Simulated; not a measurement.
Compare A (`B1C[SiH2][SiH2]O1`) with its isomer B (`C[Si]1([SiH3])BO1`).

Program: an electronic-structure code. Geometries: PBE0-D4/def2-TZVP. ΔE: electronic, gas phase. CCSD(T)/CBS is the MP2 limit (def2-TZVPP, def2-QZVPP) plus CCSD(T) − MP2 in def2-TZVPP, frozen cores. DFT in def2-TZVPP. B3LYP here is the variant with VWN-RPA as its local correlation; programs differ in this.

(1) Which isomer does CCSD(T)/CBS put lower? Give the gap. (Estimate.)

(2) Give E(B) − E(A) in kJ/mol with PBE0-D4, r2SCAN-D4, B3LYP, MP2/def2-TZVPP, PBE-D4, B2PLYP, CCSD(T)/def2-TZVPP. (Best estimate.)

Largest T1 diagnostic: 0.016.

Answers

(1) The calculation gave: A, by 163.7 kJ/mol.

(2) The calculation gave: PBE0-D4 158.5, r2SCAN-D4 154.2, B3LYP 154.1, MP2/def2-TZVPP 165.6, PBE-D4 141.9, B2PLYP 159.5, CCSD(T)/def2-TZVPP 161.9. None reverses the order clearly.

In def2-TZVPP, CCSD(T) changes the Hartree–Fock value by −27.7 kJ/mol (the triples alone add −5.7 kJ/mol) and MP2 changes it by −24.0 kJ/mol. The D4 term adds +5.7 kJ/mol with B3LYP and +2.6 kJ/mol with PBE0; it sums over pairs of atoms, weighted by their polarisabilities, and B3LYP, whose exchange is more repulsive, gets the larger term.

Wall-clock times of runs on species here (12 atoms): PBE-D4/def2-TZVPP single point (2 runs), 2.4 to 2.6 s each; CCSD(T)/def2-TZVPP single point (2 runs), 2.2 to 2.5 min each. They ran on 4 threads of Arm Neoverse V2. The hosts were shared with other jobs. The program was a development build.
